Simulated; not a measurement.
`B[SiH2]CCl` + `CO[SiH2]N[SiH2]O` → `BN[SiH2]OC` + `O[SiH2][SiH2]CCl`  (redistribution)

Program: an electronic-structure code. Geometries: PBE0-D4/def2-TZVP. ΔE: electronic, gas phase. CBS: MP2 limit from def2 TZ/QZ plus the TZ coupled-cluster correction, frozen cores. Each species was taken in one conformer, which may not be the lowest. Close contacts that the SMILES don't draw, and that count in the energies: Cl···B 2.22 Å in `B[SiH2]CCl`.

```tsv
level	ΔE (kJ/mol)
HF/def2-TZVPP	-102.6
HF/def2-QZVPP	-102.5
```

Question: What does CCSD(T)/CBS give? (An estimate is asked.)

Answer: The calculation gave: -70.8 kJ/mol. The listed levels differ from it by -31.8, -31.7 kJ/mol.

Largest T1 diagnostic among the species: 0.012.

In def2-TZVPP, CCSD(T) changes the Hartree–Fock value by +31.0 kJ/mol (the triples alone add +5.1 kJ/mol) and MP2 changes it by +35.9 kJ/mol. The D4 term adds +10.1 kJ/mol with B3LYP and +5.2 kJ/mol with PBE0; it sums over pairs of atoms, weighted by their polarisabilities, and B3LYP, whose exchange is more repulsive, gets the larger term.

B3LYP here is the variant with VWN-RPA as its local correlation; programs differ in this.

CCSD(T)/CBS has its own doubt, a few kJ/mol and more with outer-core shells, so smaller differences from it don't rank the levels.

Wall-clock times of runs on species here: CCSD(T)/def2-TZVPP single point (4 runs), 12 s to 4.5 min each. They ran on 2 to 4 threads of various AMD EPYC and Arm Neoverse processors, plus one NVIDIA H100 GPU for one of the runs. Shared hosts and GPUs; development build.
